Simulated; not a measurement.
Problem. The californium ion Cf89+, configuration [He] 2s2 2p5 (the NIST ground configuration). Method: scalar-relativistic Kohn-Sham, SCAN, spin-polarised, spherical densities, finite nucleus; open shells are filled with parallel spins first (spin-orbit coupling, left out, can overturn this in heavy ions); meta-GGA in the generalised Kohn-Sham scheme; Fermi nuclear charge, rms radius 5.84 fm (estimated from 0.836 A^(1/3) + 0.57 fm); computed with a radial shooting solver on a logarithmic mesh with Libxc functionals. Some entries of the table are withheld. Estimate them.

orbital  occ.  eigenvalue (Ry)  <1/r> (bohr^-1)
1s up       1        -10723.18              (1)
1s down     1        -10721.21              (2)
2s up       1        -2615.114            33.19
2s down     1        -2611.850            33.17
2p up       3        -2256.640              (3)
2p down     2        -2252.950              (4)

Solution. 
(1) 1s up <1/r> (bohr^-1): 138.1
(2) 1s down <1/r> (bohr^-1): 138.2
(3) 2p up <1/r> (bohr^-1): 26.71
(4) 2p down <1/r> (bohr^-1): 26.69

The run behind this took 0.1 s (wall time) on one thread (processor not recorded).
